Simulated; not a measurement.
**Reading a saddle point**

A first-order saddle point of ZnH$_{4}$O$_{2}$, singlet, PBE0-D4/def2-TZVP, with one imaginary mode of 1212i cm⁻¹:

```xyz
7
angstrom
Zn 0.2025 -0.3736 -0.0279
H -0.5526 0.6806 -1.3453
O 0.7154 -2.0508 0.3065
H -0.4800 1.2592 -0.5421
O 0.0144 1.4397 0.6432
H 0.6195 -2.6500 -0.4357
H -0.5192 1.6947 1.4013
```

Program: an electronic-structure code. Basis: def2-TZVPP and def2-QZVPP. Cores are frozen in the correlated methods. The 3s and 3p shells of Cu and Zn are frozen; filled d shells are correlated. Extrapolation: Hartree–Fock as exp(−7.88 √X), correlation as X^−2.97.

(1) Which contacts change along the imaginary mode, and what lies on either side? (A judgement: the text doesn't fix the answer.)

(2) Which side is lower, and how far does the saddle lie above each? (An estimate is asked for; the value comes from the calculation.)

The T1 diagnostic stays at or below 0.017.

Answers

(1) The calculation gives: The step is ZnH₂O ([OH][ZnH]) + H₂O → ZnH₂O₂ ([OH][Zn][OH]) + H₂, with the molecules in contact on both sides. Shortening one way: Zn1–O5, H2–H4; lengthening the same way: Zn1–H2, H4–O5.
```json
{"pair": "Zn1–O5", "one side (Å)": "2.25", "saddle (Å)": "1.94", "other side (Å)": "1.77"}
{"pair": "H2–H4", "one side (Å)": "3.72", "saddle (Å)": "0.99", "other side (Å)": "0.75"}
{"pair": "Zn1–H2", "one side (Å)": "1.53", "saddle (Å)": "1.85", "other side (Å)": "2.49"}
{"pair": "H4–O5", "one side (Å)": "0.96", "saddle (Å)": "1.30", "other side (Å)": "2.77"}
```

(2) Computed: The side with Zn1–H2, H4–O5 short is lower by 36.2 kJ/mol; the saddle lies 144.4 kJ/mol above it and 108.2 kJ/mol above the other (CCSD(T) at an estimated basis limit (MP2 extrapolated from triple and quadruple zeta, plus CCSD(T) − MP2 in triple zeta); electronic energies).

The step is the kind of ligand exchange by which a precursor binds to a hydroxyl group, or is hydrolysed, in atomic layer deposition of oxides.

Labels in which every atom is bracketed show which atoms are joined, not bond orders.

For scale, one of the runs: CCSD(T)/def2-TZVPP, 182 basis functions, launched by `dft run in.yaml --threads 4 --pin off --events-out ev --progress --plain --max-ram 9574MiB`. The run took 31 s on 4 CPU threads of an Arm Neoverse V2 (shared host), with 1.9 GiB of host memory at its peak.
